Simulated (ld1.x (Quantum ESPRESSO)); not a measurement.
Cutoff test, Pu, RRKJ

| Property | Result |
| --- | --- |
| Element | plutonium (Pu) |
| Generator | ld1.x (Quantum ESPRESSO) 7.5 |
| Type | norm-conserving RRKJ (Kleinman–Bylander form) |
| Functional | PBE |
| Relativity | scalar-relativistic |
| Frozen core | [Xe] 4f14 5d10 |
| Valence charge | 16 |
| Reference configuration | 5f6 6s2 6p6 6d0 7s1 7p0 (charge +1) |
| Partial waves | 6s (bound): rc 1.90 bohr; 6d (bound, empty): rc 2.35 bohr; 5f (bound): rc 1.55 bohr; 6p (bound): rc 1.60 bohr |
| Local potential | the p channel |
| Core correction | Bessel-smoothed model core inside 1.50 bohr |
| rho0 | 0.02 |

Occupied shells without a wave of their own: 7s. They enter only through the test configuration that unscreens the potential, and ld1.x also counts them in the model core charge.

The pseudo-atom Hamiltonian at the reference potential is diagonalised in spherical Bessel functions j_l(qr) that vanish at 20 bohr, with q² up to the cutoff. All-electron valence levels (Ry): 6s -4.0586, 7s -0.6561, 6d -0.5001, 5f -0.5962, 6p -2.1016, 7p -0.3725.

Task: How do the lowest levels (Ry) of each channel move with the cutoff, and are there ghosts?

Result:

```csv
cutoff (Ry),s #1,s #2,s #3,d #1,d #2,f #1,f #2,p #1,p #2,Σ f·Δε (mRy)
8,-3.6193,-0.6028,-0.1923,-0.4896,-0.1389,-0.0818,0.0108,-1.9904,-0.3621,4695.3
15,-3.9526,-0.6451,-0.2029,-0.4931,-0.1396,-0.0829,0.0083,-2.0364,-0.3661,3704.2
25,-4.0439,-0.6639,-0.2078,-0.4990,-0.1406,-0.0843,0.0051,-2.0947,-0.3727,3144.8
40,-4.0544,-0.6651,-0.2081,-0.5001,-0.1408,-0.1019,-0.0316,-2.0981,-0.3733,2996.3
50,-4.0583,-0.6659,-0.2083,-0.5001,-0.1408,-0.3325,-0.0733,-2.1005,-0.3735,1590.1
70,-4.0585,-0.6660,-0.2083,-0.5001,-0.1408,-0.5768,-0.0765,-2.1014,-0.3736,117.9
100,-4.0586,-0.6660,-0.2083,-0.5001,-0.1408,-0.5961,-0.0766,-2.1016,-0.3736,1.1
140,-4.0587,-0.6660,-0.2083,-0.5001,-0.1408,-0.5962,-0.0766,-2.1016,-0.3736,0.2
400,-4.0587,-0.6660,-0.2083,-0.5001,-0.1408,-0.5962,-0.0766,-2.1016,-0.3736,0.0
```

Result: no extra level below or beside the all-electron valence levels (s, d, f, p tested); 10 mRy is reached at 90 Ry and 1 mRy at 110 Ry.

ld1.x takes every shell without a wave as core, so the model core holds the 7s electrons as well and exchange and correlation see them twice. This cancels in the reference configuration, but the file is broken for other ones, and its errors say nothing about a proper core correction. 2 of 7 tests not solved or not reliable.

The calculation behind this needed 3.5 s of wall time on one thread (processor not recorded).
